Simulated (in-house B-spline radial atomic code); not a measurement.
**Solving the quasi-particle equation for 6d up of the hassium ion Hs²⁺**

Configuration [Rn] 5f14 6d5 7s1, highest spin, start r2SCAN; correlation leaves out the 4 deepest shells. Computed with a B-spline radial code for spherical atoms: all electrons, scalar-relativistic (spin-free one-electron X2C), finite nucleus, each spin shell either full or empty, empty states to l = 9 with an (l + 1/2)⁻⁴ tail; G0W0 by contour deformation at full frequency.

At the mean-field level ε = -24.791 eV the matrix elements are Σx = -28.054 eV, v_xc = -22.922 eV and Σc(ε) = -0.575 eV, and the slope of the correlation self-energy is dΣc/dω = -0.0619. The quasi-particle energy solves E = ε + Σx − v_xc + Σc(E).

Question: What does the linearised equation give?

Answer: Z = 1/(1 − dΣc/dω) = 1/1.0619 = 0.9417. The first-order shift is Σx − v_xc + Σc(ε) = -28.054 − (-22.922) + (-0.575) = -5.707 eV, so E ≈ ε + Z × shift = -24.791 + 0.9417 × (-5.707) = -30.165 eV.

Question: How does that compare with the full solution and with static screening?

Answer: Solving the equation at full frequency dependence gives E = -30.129 eV, where Σc = -0.205 eV and the weight is 0.927; the linearised value is off by 36 meV. Leaving Z out would give -30.498 eV. Static COHSEX puts -2.692 eV in place of Σc and gives -32.615 eV, 2.49 eV deeper.

The calculation behind this needed 16 s on one thread of Arm Neoverse N1. The host was shared, so the time is rough.
